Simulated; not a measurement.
The numbers below are computed, except where a source is named.
Au+, configuration [Xe] 4f14 5d10. Code: a radial shooting solver on a logarithmic mesh with Libxc functionals. Model: scalar-relativistic Kohn-Sham, LB94 model potential, spin-polarised, spherical densities, finite nucleus; Fermi nuclear charge, rms radius 5.4371 fm.

Unscreened Slater integrals over Kohn-Sham orbitals (eV). They are taken over the spin-up orbitals. Empty in this configuration: 6s.

integral     value
F0(5d,5d)   15.867
F2(5d,5d)   8.0863
F4(5d,5d)   5.3054
F0(5d,5p)   18.436
F2(5d,5p)   8.8756
G1(5d,5p)   10.566
G3(5d,5p)   6.5008
F0(5d,4f)   20.846
F2(5d,4f)   4.6228
F4(5d,4f)   2.1107
G1(5d,4f)   1.4306
G3(5d,4f)   1.3627
G5(5d,4f)   1.0945
F0(5d,5s)   19.178
G2(5d,5s)   6.7534
F0(5d,6s)   11.400
G2(5d,6s)   2.9379
F0(5p,5p)   22.914
F2(5p,5p)   12.280
F0(5p,4f)   28.347
F2(5p,4f)   8.7591
G2(5p,4f)   3.2601
G4(5p,4f)   2.7781
F0(5p,5s)   24.492
G1(5p,5s)   16.225
F0(5p,6s)   12.088
G1(5p,6s)  0.89534
F0(4f,4f)   50.188
F2(4f,4f)   24.953
F4(4f,4f)   15.895
F6(4f,4f)   11.506
F0(4f,5s)   31.956
G3(4f,5s)   4.3300
F0(4f,6s)   12.778
G3(4f,6s)  0.33313
F0(5s,5s)   26.546
F0(5s,6s)   12.266
G0(5s,6s)  0.48510
F0(6s,6s)   9.7376

Run time: the calculation behind this took 8.3 s of wall time on one thread (processor not recorded).
